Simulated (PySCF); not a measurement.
Lowest empty level (eV) of eight compounds of closed-shell metals: PBE beside M06-2X, computed with PySCF for isolated molecules in the bases named; differences from unrounded values. The eight are the first of their class met in an unordered collection, after screening for sound electronic states; none was chosen by its value. Each molecule has one DFT geometry for both levels.

```
molecule                                                                                                                                          basis  M06-2X    PBE  difference
--------------------------------------------------------------------------------------------------------------------------------------------  ---------  ------  -----  ----------
Ga(AsH2)(F)2 (AsF₂GaH₂), SMILES [F][Ga]([F])[AsH2]                                                                                            def2-TZVP   -0.82      ?           ?
Al(F)2(Me)(SH2) (CH5AlF2S), SMILES S.[CH3][Al]([F])[F] (of its parts, which are bonded in the computed structure), neutral, multiplicity 1    def2-TZVP    0.23  -1.70       -1.93
Al(H)(Cl)2(MeCN) (C₂H₄AlCl₂N), SMILES CC#N.[Cl][AlH][Cl] (of its parts, which are bonded in the computed structure), neutral, multiplicity 1  def2-TZVP   -0.34  -2.39       -2.05
Al(Me)(OH)(SeH) (CH₅AlOSe), SMILES [CH3][Al]([OH])[SeH]                                                                                       def2-TZVP    0.37      ?           ?
AlClFH₃OSi, SMILES [Al]([F])([Cl])[O][SiH3]                                                                                                   def2-TZVP   -0.68  -2.12       -1.44
Al(Cl)(F)(SMe) (CH3AlClFS), SMILES [Cl][Al]([F])[S]C                                                                                          def2-TZVP   -0.40      ?           ?
Be(Et)(SiH3) (C2H8BeSi), SMILES C[CH2][Be][SiH3]                                                                                              def2-TZVP   -0.29  -1.81       -1.51
AlH9Si3, SMILES [SiH3][Al]([SiH3])[SiH3]                                                                                                      def2-TZVP   -1.94  -3.37       -1.43
```

**Question.** Some entries are withheld; supply them. (The exact figures need the calculation; the answer reports its results.)

**Answer.** 
- Ga(AsH2)(F)2 (AsF₂GaH₂), SMILES [F][Ga]([F])[AsH2], PBE: -2.33
- Ga(AsH2)(F)2 (AsF₂GaH₂), SMILES [F][Ga]([F])[AsH2], difference: -1.52
- Al(Me)(OH)(SeH) (CH₅AlOSe), SMILES [CH3][Al]([OH])[SeH], PBE: -1.02
- Al(Me)(OH)(SeH) (CH₅AlOSe), SMILES [CH3][Al]([OH])[SeH], difference: -1.39
- Al(Cl)(F)(SMe) (CH3AlClFS), SMILES [Cl][Al]([F])[S]C, PBE: -1.81
- Al(Cl)(F)(SMe) (CH3AlClFS), SMILES [Cl][Al]([F])[S]C, difference: -1.41

PBE lies below M06-2X in 8 and above it in 0 of the eight; the mean signed difference is -1.58 and the largest -2.05 eV.
